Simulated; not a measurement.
One change: `C=C(O)B[SiH3]` becomes `C=C(O)C#N`.

PBE0-D4/def2-TZVP geometries, multiplicity 1. Each molecule was computed in one conformer, which needn't be the lowest.

| property | `C=C(O)B[SiH3]` |
| --- | --- |
| HOMO energy (PBE0/def2-TZVPP) / eV | -7.26 |
| size of the dipole moment (ωB97M-V/def2-TZVPP) / D | 0.55 |
| HOMO–LUMO gap (B3LYP/def2-TZVPP) / eV | 4.27 |
| size of the dipole moment (B3LYP/def2-TZVPP) / D | 0.49 |
| LUMO energy (ωB97M-V/def2-TZVPP) / eV | -0.65 |
| HOMO–LUMO gap (PBE0/def2-TZVPP) / eV | 4.65 |

Task: What does the change do to each property? (Estimate.)

Result: The calculation gave: 
```csv
property,`C=C(O)C#N`,shift
HOMO energy (PBE0/def2-TZVPP) / eV,-7.67,-0.41
size of the dipole moment (ωB97M-V/def2-TZVPP) / D,2.10,1.55
HOMO–LUMO gap (B3LYP/def2-TZVPP) / eV,5.86,1.59
size of the dipole moment (B3LYP/def2-TZVPP) / D,2.16,1.67
LUMO energy (ωB97M-V/def2-TZVPP) / eV,0.80,1.45
HOMO–LUMO gap (PBE0/def2-TZVPP) / eV,6.30,1.65
```

With PBE0 the HOMO falls by 0.41 eV and the LUMO rises by 1.24 eV, so the gap widens by about 1.65 eV. PBE moves the HOMO by -0.33 eV and ωB97M-V by -0.41 eV. Dipoles are sizes alone; their direction can turn.

B3LYP here is the variant with VWN-RPA as its local correlation; programs differ in this.

Positive LUMOs are unbound, so they and the gaps depend on the basis.

Wall times of runs on species here (8 to 12 atoms): PBE0-D4/def2-TZVPP single point (2 runs), 2.8 to 2.9 s each on 2 to 4 threads; B97M-V/def2-TZVPP single point, 9.5 s on 2 threads; PBE0-D4/def2-TZVP relaxation (2 runs), 20 to 91 s each on 2 to 4 threads; PBE0-D4/def2-TZVP vibrational analysis, 1.8 min on 2 threads. The processor was Arm Neoverse V1. The hosts were shared, so the times are rough. The program was a development build.
